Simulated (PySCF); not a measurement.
Compound: C3H11AsSi.
SMILES with atom numbers: `[CH3:1][CH:2]([CH3:3])[SiH2:4][AsH2:5]` (hydrogens: H6, H7, H8 on C1; H9 on C2; H10, H11, H12 on C3; H13, H14 on Si4; H15, H16 on As5)

Structure used (PBE0-D3(BJ)/def2-SVP), in Å, numbered top down from 1:
```xyz
16
C3H11AsSi angstrom
C     -1.467   -0.899   -0.206
C     -0.635    0.059    0.645
C     -0.500    1.433   -0.008
Si     1.060   -0.680    1.075
As     2.290   -1.049   -0.925
H     -0.990   -1.086   -1.182
H     -2.467   -0.481   -0.407
H     -1.606   -1.875    0.285
H     -1.139    0.186    1.623
H     -1.490    1.887   -0.180
H      0.084    2.132    0.610
H     -0.002    1.363   -0.990
H      1.795    0.222    2.018
H      0.888   -2.013    1.735
H      2.653    0.427   -1.052
H      3.567   -1.358   -0.151
```

All values: PBE0/pcSseg-1 and wB97X-D/def2-SVPD (PySCF, non-relativistic), on one gas-phase PBE0-D3(BJ)/def2-SVP geometry that isn't relaxed in the solvent. The solvent is an IEF-PCM continuum (Bondi radii, 1.10 Å for H, scaled by 1.2). Specific hydrogen bonds and non-electrostatic terms are outside this model. Spin–orbit coupling is left out although an atom past zinc is present.

Gas phase at PBE0/pcSseg-1: HOMO -7.31 eV, LUMO 0.31 eV, dipole 1.10 D.

Task: What does the continuum do to the energy, the frontier levels and the dipole at PBE0/pcSseg-1 in dichloromethane and dimethylsulfoxide?

Result: 
```json
{"solvent": "dichloromethane", "ε": "8.93", "E(solvent) − E(gas) (kcal/mol)": "-1.08", "polarisation term (kcal/mol)": "-1.20", "distortion of the solute (kcal/mol)": "0.12", "HOMO (eV)": "-7.27", "LUMO (eV)": "0.45", "dipole (D)": "1.36"}
{"solvent": "dimethylsulfoxide", "ε": "46.83", "E(solvent) − E(gas) (kcal/mol)": "-1.27", "polarisation term (kcal/mol)": "-1.43", "distortion of the solute (kcal/mol)": "0.16", "HOMO (eV)": "-7.27", "LUMO (eV)": "0.47", "dipole (D)": "1.41"}
```

The polarisation term is half the interaction of the solute with the surface charges that it induces; the rest is the cost of distorting the solute's density. The sum is the electrostatic part of solvation alone. From dichloromethane to dimethylsulfoxide the lowering changes by a factor 1.17, Onsager's factor (ε − 1)/(2ε + 1) by 1.15 and ε itself by 5.2.

Task: Which radius a makes the point-dipole formula ΔE = −[(ε − 1)/(2ε + 1)]·μ²/a³ give the value in dimethylsulfoxide, with the gas-phase dipole?

Result: μ = 0.431 au and |ΔE| = 0.00202 Eh give a = 1.87 Å; the farthest nucleus lies 3.67 Å from the centroid of the nuclei, so such a sphere wouldn't even hold the nuclei. The formula assumes a rigid point dipole at the centre of a sphere.

Task: Give the dipole vector in the frame of the coordinates (D, pointing from negative to positive charge), gas and dimethylsulfoxide.

Result: Gas (-0.74, 0.64, 0.48), solvent (-0.87, 0.90, 0.67). Its length changes by +29 % and its direction by 5°.

Task: Which Hirshfeld charges (PBE0/pcSseg-1) respond most in dichloromethane (means over atoms taken as equivalent)?

Result: 
```csv
atoms,environment,gas (e),solvent (e),change
As5,arsenic bonded to Si and 2 H,+0.030,+0.015,-0.015
H15/H16,hydrogen on arsenic,-0.028,-0.024,+0.004
Si4,SiH2 silicon,+0.262,+0.265,+0.003
H9,methine hydrogen,+0.038,+0.041,+0.003
H13/H14,Si–H hydrogen,-0.082,-0.084,-0.002
C2,sp3 carbon bound to silicon,-0.103,-0.101,+0.002
C1/C3,methyl carbon,-0.116,-0.117,-0.001
H6 (×6),methyl hydrogen,+0.037,+0.038,+0.001
```

Gas phase at wB97X-D/def2-SVPD: HOMO -9.01 eV, LUMO 1.74 eV, dipole 1.09 D.

Task: What does the continuum do to the energy, the frontier levels and the dipole at wB97X-D/def2-SVPD in dichloromethane?

Result: 
```tsv
solvent	ε	E(solvent) − E(gas) (kcal/mol)	polarisation term (kcal/mol)	distortion of the solute (kcal/mol)	HOMO (eV)	LUMO (eV)	dipole (D)
dichloromethane	8.93	-1.07	-1.20	0.13	-8.97	1.87	1.38
```

Task: How does the static polarisability (wB97X-D/def2-SVPD, frozen core, with the continuum's full static response) change?

Result: 
```csv
medium,isotropic (au),principal values (au),⟨r²⟩ of the electrons (bohr²)
gas,99.4,"90.6, 95.3, 112.3",1139.0
dichloromethane,136.5,"125.8, 132.3, 151.5",1139.1
```

The isotropic value in dichloromethane is 1.37 times the gas-phase one; no cavity-field correction is applied. ⟨r²⟩ is taken about the centre of nuclear charge.

Note: wB97X-D ran without an empirical dispersion term, which enters the total energy and its gradient alone.

Wall times with 16 atoms in the input: PBE0/pcSseg-1 NMR shielding (3 runs), 20 to 22 s each; TDDFT wB97X-D/def2-SVPD (2 runs), 36 s to 2.2 min each. They ran on one thread of Arm Neoverse V1. Each time covers all that its run computed. The hosts were shared, so the times are rough.
